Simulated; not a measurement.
Basis sets compared for C₂₄H₃₀, a nanocrystal cut from hexagonal diamond. Charge 0, multiplicity 1. Geometry PBE-D4/def2-SVP. The program on 2 threads of AMD EPYC 7R13 on a shared host and a share (18 GiB) of an NVIDIA H100 80GB HBM3; times are rough, and most runs start from earlier orbitals.

Cartesian coordinates in Å:
```
C -2.093 -0.476 -1.953
C -1.244 -1.579 -2.641
C -2.194 1.250 -0.051
C -2.467 0.888 1.420
C -1.340 0.129 -0.756
C -0.997 -1.004 0.246
C 0.099 -1.736 -1.915
C -0.136 -2.118 -0.444
C -1.120 0.721 2.146
C -0.253 -0.407 1.468
C 0.065 -1.539 2.460
C 1.191 -2.274 0.318
C 0.919 -2.645 1.782
C -1.456 2.601 -0.081
C 0.012 0.704 -1.251
C 0.874 -0.408 -1.942
C -0.104 2.441 0.639
C -0.386 2.074 2.107
C 0.775 1.334 -0.058
C 1.078 0.179 0.931
C 2.223 -0.526 -1.214
C 1.941 -0.934 0.242
C 2.104 1.916 -0.567
C 2.963 0.818 -1.252
H -3.063 -0.883 -1.596
H -2.342 0.339 -2.666
H -1.780 -2.551 -2.637
H -1.059 -1.330 -3.707
H -3.160 1.348 -0.591
H -3.082 -0.030 1.500
H -3.056 1.697 1.903
H -1.943 -1.463 0.597
H 0.706 -2.527 -2.408
H -0.685 -3.083 -0.408
H -1.305 0.435 3.203
H -0.890 -1.952 2.848
H 0.594 -1.107 3.336
H 1.802 -3.067 -0.166
H 0.400 -3.625 1.824
H 1.884 -2.780 2.314
H -2.066 3.374 0.434
H -1.317 2.960 -1.120
H -0.195 1.498 -1.997
H 1.061 -0.124 -3.000
H 0.448 3.405 0.601
H -1.019 2.858 2.575
H 0.550 2.040 2.699
H 1.654 0.587 1.785
H 2.839 -1.311 -1.704
H 2.909 -1.035 0.779
H 1.884 2.747 -1.271
H 2.646 2.371 0.290
H 3.183 1.088 -2.306
H 3.946 0.712 -0.746
```

Single mean-field runs in def2-SVP, def2-TZVP are fitted with def2-universal-jkfit.

Binding counts from free atoms (C triplet, H doublet) in the same basis, without a counterpoise term.

```tsv
level	functions	energy (Eh)	HOMO (eV)	LUMO (eV)	binding per atom (eV)	wall time
PBE-D4/def2-SVP	486	-930.8753	-5.55	0.20	4.98	4.2 s
PBE0-D4/def2-SVP	486	-931.0405	-6.77	1.06	4.93	4.6 s
```

Question: Estimate the rows for PBE-D4/def2-TZVP, PBE0-D4/def2-TZVP.

Answer: 
```json
{"level": "PBE-D4/def2-TZVP", "functions": "924", "energy (Eh)": "-931.8166", "HOMO (eV)": "-5.55", "LUMO (eV)": "-0.25", "binding per atom (eV)": "4.90", "wall time": "6.5 s"}
{"level": "PBE0-D4/def2-TZVP", "functions": "924", "energy (Eh)": "-931.9684", "HOMO (eV)": "-6.72", "LUMO (eV)": "0.55", "binding per atom (eV)": "4.84", "wall time": "7.5 s"}
```
